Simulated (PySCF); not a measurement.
Species: Cu(CNMe)H, C2H4CuN (singlet state).
Geometry (PBE0-D3(BJ)/def2-SVP, Å), atoms numbered from 1 in this order:
```
atom  x, y, z in Å
Cu1   -0.0082    0.0120   -2.7740
C2    -0.0047    0.0052   -0.9160
N3     0.0013   -0.0024    0.2503
C4     0.0045   -0.0069    1.6559
H5     0.2892    0.9859    2.0333
H6     0.7243   -0.7509    2.0268
H7    -0.9973   -0.2595    2.0322
H8    -0.0091    0.0165   -4.3084
```

Method used: TDDFT wB97X-D/def2-SVPD, vertical, gas phase, core orbitals frozen in the response (PySCF 2.14.0, density-fitted response routines).

Ground-to-excited transition dipoles (e·a0, same axes as the geometry; the sign carries no meaning), for the states with f of 0.002 or more among the lowest 15:

| state | E (eV) | μx | μy | μz |
| --- | --- | --- | --- | --- |
| S1 | 4.029 | -0.519 | -0.576 | -0.002 |
| S2 | 4.029 | 0.576 | -0.519 | -0.001 |
| S6 | 4.930 | -0.142 | -0.147 | 0.000 |
| S7 | 4.930 | 0.147 | -0.141 | -0.001 |
| S10 | 5.427 | 0.122 | 0.138 | 0.001 |
| S11 | 5.428 | -0.138 | 0.122 | -0.004 |
| S12 | 5.641 | -0.001 | 0.003 | -0.886 |
| S13 | 6.381 | -0.018 | 0.021 | -1.261 |
| S14 | 6.532 | 0.822 | 0.740 | -0.001 |
| S15 | 6.533 | 0.740 | -0.821 | -0.037 |

(1) What oscillator strength does each state have?

(2) The point group is C3v. Which irreducible representation does each state belong to?

(3) What angle do the transition dipoles of S12 and S13 make?

(4) What peak molar absorption coefficient would the strongest computed level give as a lone Gaussian band 0.5 eV wide at half height?

## Answers

(1) f = (2/3) ΔE |μ|² with ΔE in hartree (27.2114 eV).

```json
{"state": "S1", "|μ|² (au)": "0.601", "|μ| (D)": "1.97", "f": "0.059"}
{"state": "S2", "|μ|² (au)": "0.601", "|μ| (D)": "1.97", "f": "0.059"}
{"state": "S6", "|μ|² (au)": "0.042", "|μ| (D)": "0.52", "f": "0.005"}
{"state": "S7", "|μ|² (au)": "0.042", "|μ| (D)": "0.52", "f": "0.005"}
{"state": "S10", "|μ|² (au)": "0.034", "|μ| (D)": "0.47", "f": "0.005"}
{"state": "S11", "|μ|² (au)": "0.034", "|μ| (D)": "0.47", "f": "0.005"}
{"state": "S12", "|μ|² (au)": "0.786", "|μ| (D)": "2.25", "f": "0.109"}
{"state": "S13", "|μ|² (au)": "1.590", "|μ| (D)": "3.20", "f": "0.249"}
{"state": "S14", "|μ|² (au)": "1.223", "|μ| (D)": "2.81", "f": "0.196"}
{"state": "S15", "|μ|² (au)": "1.223", "|μ| (D)": "2.81", "f": "0.196"}
```

(2) Polarised along the main axis, so A1: S12 and S13. Polarised across the main axis, so E: S1, S2, S6, S7, S10, S11, S14 and S15.

(3) |cos θ| = |μa·μb| / (|μa| |μb|) = 1.00, so θ ≈ 1° (taken between 0 and 90°, since the signs are arbitrary).

(4) ε(max) = 2.175×10⁸ f / FWHM, with the width in cm⁻¹. S14/S15 (f summed): 2.175×10⁸ × 0.3914 / 4033 ≈ 21000 L mol⁻¹ cm⁻¹.

S1/S2, S6/S7, S10/S11 and S14/S15 coincide within about 0.01 eV; within a degenerate level the directions of the single components are arbitrary.

Hardware: one thread of an Arm Neoverse V1, shared host. Cost: 14 s.
